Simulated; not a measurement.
Reactions of `[CH3][Ge]([OH])([OH])[SiH3]`.

Program: an electronic-structure code. Geometries: PBE0-D4/def2-TZVP. ΔE: electronic, gas phase. CCSD(T)/CBS is the MP2 limit (def2-TZVPP, def2-QZVPP) plus CCSD(T) − MP2 in def2-TZVPP, frozen cores. This one scheme is used for every species, atoms too. Functionals use def2-TZVPP. No spin–orbit coupling; open shells (•) take unrestricted orbitals. Spin–orbit coupling would lower the free atoms: a little for C, O, Si; clearly for Ge. Bonds to Ge are less sure, by a few kJ/mol each and by 10 to 20 or more in all where they break to atoms, as the def2 sets lack core-valence functions. Scalar relativity is left out up to krypton. One conformer a species, not always the lowest.

```
                                                                   reaction  CCSD(T)/CBS(def2) (kJ/mol)
                `[CH3][Ge]([OH])([OH])[SiH3]` → `[CH3][Ge][OH]` + `O[SiH3]`                          74
    `[CH3][Ge]([OH])([OH])[SiH3]` + H–F → `[CH3][Ge]([OH])([OH])[F]` + SiH₄                         -74
   `[CH3][Ge]([OH])([OH])[SiH3]` + H₂O → `[OH][Ge]([OH])([OH])[SiH3]` + CH₄                         -55
         `[CH3][Ge]([OH])([OH])[SiH3]` → `[CH3][Ge]([OH])[OH]`• + `[SiH3]`•                           ?
`[CH3][Ge]([OH])([OH])[SiH3]` + GeH₄ → `[CH3][Ge]([OH])([OH])[GeH3]` + SiH₄                         -14
   `[CH3][Ge]([OH])([OH])[SiH3]` + HCl → `[OH][Ge]([OH])([SiH3])[Cl]` + CH₄                         -98
                 `[CH3][Ge]([OH])([OH])[SiH3]` → `C[SiH3]` + `[OH][Ge][OH]`                           ?
 `[CH3][Ge]([OH])([OH])[SiH3]` + CH₃OH → `C[O][Ge]([CH3])([OH])[OH]` + SiH₄                         -44
               `[CH3][Ge]([OH])([OH])[SiH3]` → C• + Ge• + 8 H• + 2 O• + Si•                           ?
   `[CH3][Ge]([OH])([OH])[SiH3]` + HCl → `[CH3][Ge]([OH])([OH])[Cl]` + SiH₄                         -82
```

Task: Fill in the missing values. (An estimate is asked.)

Result: the program gave: `[CH3][Ge]([OH])([OH])[SiH3]` → `[CH3][Ge]([OH])[OH]`• + `[SiH3]`•: +320.2 kJ/mol; `[CH3][Ge]([OH])([OH])[SiH3]` → `C[SiH3]` + `[OH][Ge][OH]`: +53.3 kJ/mol; `[CH3][Ge]([OH])([OH])[SiH3]` → C• + Ge• + 8 H• + 2 O• + Si•: +4480.4 kJ/mol.

Largest T1 diagnostic: 0.015, for `[OH][Ge][OH]`.

Wall-clock times of runs on species here (2 to 14 atoms): PBE0-D4/def2-TZVPP single point (20 runs), 0.15 to 13 s each on 2 to 4 threads, plus one NVIDIA H100 GPU for 3 of the runs; CCSD(T)/def2-QZVPP single point (9 runs), 0.75 to 87 s each on 2 threads, plus one NVIDIA H100 GPU for one of the runs; PBE0-D4/def2-TZVP relaxation (20 runs), 0.65 to 92 s each on 2 to 4 threads, plus one NVIDIA H100 GPU for 4 of the runs; PBE0-D4/def2-TZVP vibrational analysis (16 runs), 0.8 s to 3.6 min each on 2 to 4 threads. They ran on various AMD EPYC, Arm Neoverse and Intel Xeon processors (where recorded). Some hosts and some GPUs were shared, and the program was a development build.
